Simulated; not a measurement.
`F[SiH]1[SiH2]S1` + `C/N=C(\C)O` → `C[Si]1(F)[SiH2]S1` + `CC(=N)O`  (formal exchange of groups at the Si–H bond)

Program: an electronic-structure code. Geometries: PBE0-D4/def2-TZVP. ΔE: electronic, gas phase. CCSD(T)/CBS adds triple-zeta CCSD(T) − MP2 to the extrapolated MP2 energy (def2 sets, frozen cores). DFT in def2-TZVPP. One conformer a species, not always the lowest.

| level | ΔE (eV) |
| --- | --- |
| PBE-D4 | -0.87 |
| PBE0-D4 | -0.91 |
| ωB97X-V | -0.88 |
| r2SCAN | -0.92 |
| MP2/def2-TZVPP | -0.92 |
| SCS-MP2/def2-TZVPP | -0.88 |
| MP2/CBS(def2) | -0.93 |
| CCSD/CBS(def2) | -0.91 |

Task: What does CCSD(T)/CBS give? (Estimate.)

Result: the program gave: -0.91 eV. The listed levels differ from it by 0.04, 0.00, 0.03, -0.01, -0.01, 0.03, -0.02, 0.00 eV.

Largest T1 diagnostic among the species: 0.014.

CCSD(T)/CBS has its own doubt, a few kJ/mol and more with outer-core shells, so smaller differences from it don't rank the levels.

Wall times of runs on species here: PBE0-D4/def2-TZVP vibrational analysis (3 runs), 83 s to 1.7 min each. They ran on 2 to 4 threads of various Arm Neoverse and Intel Xeon processors. Shared hosts; development build.
